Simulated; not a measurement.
Reactions of `C=C[Te][SiH3]`.

Calculated with an electronic-structure code (gas phase, PBE0-D4/def2-TZVP geometries, no zero-point term in ΔE). CBS: MP2 limit from def2 TZ/QZ plus the TZ coupled-cluster correction, frozen cores. This one scheme is used for every species, atoms too. DFT in def2-TZVPP. No spin–orbit coupling; open shells (•) take unrestricted orbitals. Spin–orbit coupling would lower the free atoms: a little for C, Si; strongly for Te. Elements past krypton have def2 core potentials. For Te outer-core shells are correlated without core-valence functions, so the limit isn't a true one: a few kJ/mol of doubt a bond, and 10 to 20 or more in all where bonds break to atoms. Each species was taken in one conformer, which may not be the lowest.

```json
{"reaction": "`C=C[Te][SiH3]` + `CCNC(C)(C)C` → `C=CN(CC)C(C)(C)C` + `[SiH3][TeH]`", "PBE-D4 (kJ/mol)": "-14", "r2SCAN-D4 (kJ/mol)": "-15", "B2PLYP (kJ/mol)": "-4", "PBE0-D4 (kJ/mol)": "-15"}
{"reaction": "`C=C[Te][SiH3]` + `CCF` → `CC[Te][SiH3]` + `C=CF`", "PBE-D4 (kJ/mol)": "-7", "r2SCAN-D4 (kJ/mol)": "-5", "B2PLYP (kJ/mol)": "-1", "PBE0-D4 (kJ/mol)": "-6"}
{"reaction": "`C=C[Te][SiH3]` + `F[SiH](F)[SiH3]` → `[SiH3][TeH]` + `C=C[Si](F)(F)[SiH3]`", "PBE-D4 (kJ/mol)": "-44", "r2SCAN-D4 (kJ/mol)": "-50", "B2PLYP (kJ/mol)": "-45", "PBE0-D4 (kJ/mol)": "-49"}
{"reaction": "`C=C[Te][SiH3]` + `COC(C)=O` → `CC(=O)[Te][SiH3]` + `C=COC`", "PBE-D4 (kJ/mol)": "37", "r2SCAN-D4 (kJ/mol)": "44", "B2PLYP (kJ/mol)": "54", "PBE0-D4 (kJ/mol)": "50"}
{"reaction": "`C=C[Te][SiH3]` + `C[SiH2]O[SiH3]` → `C=C[Te][SiH2]C` + disiloxane", "PBE-D4 (kJ/mol)": "5", "r2SCAN-D4 (kJ/mol)": "5", "B2PLYP (kJ/mol)": "4", "PBE0-D4 (kJ/mol)": "4"}
{"reaction": "`C=C[Te][SiH3]` + `C=N` → `N=C[Te][SiH3]` + ethylene", "PBE-D4 (kJ/mol)": "-25", "r2SCAN-D4 (kJ/mol)": "-24", "B2PLYP (kJ/mol)": "-16", "PBE0-D4 (kJ/mol)": "-17"}
{"reaction": "`C=C[Te][SiH3]` + `C[SiH](O)O[SiH](O)O` → `C=C[Te][SiH2]C` + `O[SiH2]O[SiH](O)O`", "PBE-D4 (kJ/mol)": "10", "r2SCAN-D4 (kJ/mol)": "12", "B2PLYP (kJ/mol)": "10", "PBE0-D4 (kJ/mol)": "10"}
{"reaction": "`C=C[Te][SiH3]` + `O[SiH](O)[SiH3]` → `C=C[SiH2][SiH](O)O` + `[SiH3][TeH]`", "PBE-D4 (kJ/mol)": "-29", "r2SCAN-D4 (kJ/mol)": "-32", "B2PLYP (kJ/mol)": "-29", "PBE0-D4 (kJ/mol)": "-33"}
{"reaction": "`C=C[Te][SiH3]` → 2 C• + 6 H• + Si• + Te•", "PBE-D4 (kJ/mol)": "3433", "r2SCAN-D4 (kJ/mol)": "3386", "B2PLYP (kJ/mol)": "3343", "PBE0-D4 (kJ/mol)": "3386"}
{"reaction": "`C=C[Te][SiH3]` + H₂ → `[SiH3][TeH]` + ethylene", "PBE-D4 (kJ/mol)": "-46", "r2SCAN-D4 (kJ/mol)": "-51", "B2PLYP (kJ/mol)": "-58", "PBE0-D4 (kJ/mol)": "-54"}
```

(1) Give the CCSD(T)/CBS values in the same order. (An estimate is asked.)

Largest T1 diagnostic: 0.015, for `CC(=O)[Te][SiH3]`.

Results:

(1) The program gave: -2, -3, -43, 57, 3, -12, 8, -29, 3401, -50 kJ/mol.

Wall-clock times of runs on species here (2 to 26 atoms): PBE0-D4/def2-TZVPP single point (23 runs), 0.05 to 16 s each on 2 to 4 threads, plus one NVIDIA H100 GPU for 7 of the runs; r2SCAN-D4/def2-TZVPP single point (23 runs), 0.2 to 18 s each on 2 to 4 threads, plus one NVIDIA H100 GPU for 7 of the runs; CCSD(T)/def2-TZVPP single point (23 runs), 0.1 s to 7.5 min each on 2 to 4 threads, plus one NVIDIA H100 GPU for 9 of the runs; PBE0-D4/def2-TZVP vibrational analysis (15 runs), 0.15 s to 6.1 min each on 2 to 4 threads, plus one NVIDIA H100 GPU for 2 of the runs. They ran on various AMD EPYC and Arm Neoverse processors (where recorded). Some hosts and some GPUs were shared with other jobs. The program was a development build.
